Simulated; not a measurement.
Ra V, 84 electrons, occupied as [Hg] 6p4.

Method: scalar-relativistic Kohn-Sham, LDA (Slater exchange, Perdew-Wang correlation), spin-polarised, spherical densities, finite nucleus; open shells are filled with parallel spins first (spin-orbit coupling, left out, can overturn this in heavy ions); Fermi nuclear charge, rms radius 5.7211 fm; computed with a radial shooting solver on a logarithmic mesh with Libxc functionals.

Energy parts (eV):
| part | energy |
|---|---|
| total | -678835.92 |
| kinetic | 783714.19 |
| electron-nucleus | -1703655.75 |
| Hartree | 252596.73 |
| exchange-correlation | -11491.09 |

Orbitals (lengths in bohr, moments of r in powers of bohr; <r^-3> diverges for s and p1/2; r(max) is where P^2 peaks):
orbital	occ.	eigenvalue (eV)	r(max)	<1/r>	<r^-3>
1s up	1	-104080.0	0.008793	113.4	-
1s down	1	-104079.9	0.008793	113.4	-
2s up	1	-19162.43	0.05170	26.70	-
2s down	1	-19162.39	0.05170	26.70	-
2p up	3	-16168.23	0.04365	22.82	39380
2p down	3	-16168.17	0.04365	22.82	39380
3s up	1	-4781.784	0.1460	9.874	-
3s down	1	-4781.735	0.1460	9.874	-
3p up	3	-3940.199	0.1476	8.770	9384
3p down	3	-3940.145	0.1476	8.770	9384
3d up	5	-3156.009	0.1204	8.179	1084
3d down	5	-3155.959	0.1204	8.179	1084
4s up	1	-1200.768	0.3261	4.292	-
4s down	1	-1200.692	0.3261	4.292	-
4p up	3	-925.1778	0.3465	3.814	2407
4p down	3	-925.0960	0.3465	3.814	2407
4d up	5	-629.9885	0.3503	3.443	250.6
4d down	5	-629.8995	0.3503	3.443	250.7
4f up	7	-310.7078	0.3075	3.087	54.37
4f down	7	-310.6144	0.3075	3.087	54.38
5s up	1	-279.9018	0.6881	1.896	-
5s down	1	-279.7041	0.6881	1.896	-
5p up	3	-197.1694	0.7644	1.638	531.7
5p down	3	-196.9457	0.7645	1.639	532.2
5d up	5	-106.6172	0.8806	1.327	42.83
5d down	5	-106.2348	0.8800	1.331	43.08
5f up	0	-30.5488	1.322	0.7565	3.191
5f down	0	-29.4786	1.299	0.7636	3.290
6s up	1	-70.9886	1.499	0.8050	-
6s down	1	-69.6865	1.492	0.8092	-
6p up	3	-50.8773	1.770	0.6648	91.75
6p down	1	-49.4485	1.766	0.6643	91.88
6d up	0	-29.9625	2.346	0.4917	6.046
6d down	0	-28.8452	2.371	0.4816	5.698
7s up	0	-27.7718	3.152	0.3956	-
7s down	0	-27.1911	3.184	0.3885	-
7p up	0	-21.4701	3.750	0.3343	26.40
7p down	0	-21.0973	3.799	0.3291	25.51

The highest occupied level is 6p down at -49.448 eV. The electron density at the nucleus is 4.827e+06 e/bohr^3 (large components only). The density falls to 0.001 e/bohr^3 at r = 3.55 bohr. For comparison, the ionisation energy in NIST's Atomic Spectra Database is 53 eV (theoretical). In exact Kohn-Sham theory the highest level is minus the ionisation energy, but local and semilocal functionals leave it too shallow, through self-interaction and a potential that decays too fast; potentials with the right tail come closer. The spin density at the nucleus is -14.93 e/bohr^3 (1s -1.74, 2s 0.47, 3s 0.38, 4s -0.05, 5s -0.39, 6s -13.59). Summed over all electrons, <r^2> = 45.33 bohr^2, which gives a Langevin (diamagnetic) susceptibility term of -35.9 x 10^-6 cm^3/mol. Spin moment in Bohr magnetons: 2.

The calculation behind this took 0.31 s (wall time) on one thread (processor not recorded).
